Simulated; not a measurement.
The polonium ion Po14+, configuration [Xe] 4f14 5d2.

Method: scalar-relativistic Kohn-Sham, exchange-only LDA, spin-polarised, spherical densities, point nucleus; open shells are filled with parallel spins first (spin-orbit coupling, left out, can overturn this in heavy ions); computed with a radial shooting solver on a logarithmic mesh with Libxc functionals.

Energy parts (eV):
total: -601689.21
kinetic: 685530.54
electron-nucleus: -1488048.84
Hartree: 210978.97
exchange: -10149.88

Orbitals (lengths in bohr, moments of r in powers of bohr):
orbital  occ.  eigenvalue (eV)       <r^4>  <1/r>
1s up       1        -93488.40   3.135e-07  105.3
1s down     1        -93488.39   3.135e-07  105.3
2s up       1        -17096.22  0.00004478  24.74
2s down     1        -17095.86  0.00004478  24.74
2p up       3        -14624.60  0.00003778  21.53
2p down     3        -14624.29  0.00003778  21.54
3s up       1        -4350.058    0.001599  9.164
3s down     1        -4349.862    0.001599  9.164
3p up       3        -3646.672    0.001805  8.240
3p down     3        -3646.465    0.001805  8.240
3d up       5        -2951.820    0.001384  7.721
3d down     5        -2951.534    0.001383  7.721
4s up       1        -1212.014     0.03415  3.967
4s down     1        -1211.633     0.03413  3.967
4p up       3        -981.1498     0.04596  3.553
4p down     3        -980.7571     0.04589  3.554
4d up       5        -721.1288     0.05998  3.205
4d down     5        -720.6605     0.05978  3.206
4f up       7        -435.2363     0.08289  2.840
4f down     7        -434.6756     0.08200  2.843
5s up       1        -422.2781      0.6343  1.768
5s down     1        -419.9757      0.6289  1.774
5p up       3        -351.0168      0.9549  1.565
5p down     3        -348.3533      0.9483  1.571
5d up       2        -266.8950       1.670  1.339
5d down     0        -263.9508       1.667  1.342

The highest occupied level is 5d up at -266.89 eV. For comparison, the ionisation energy in NIST's Atomic Spectra Database is 281 eV (theoretical). In exact Kohn-Sham theory the highest level is minus the ionisation energy; the functional's error, spin-orbit coupling or QED terms that a run lacks, the filling of open shells and the uncertainty of a tabulated value can all part the two.

The calculation behind this took 0.3 s on one thread (processor not recorded).
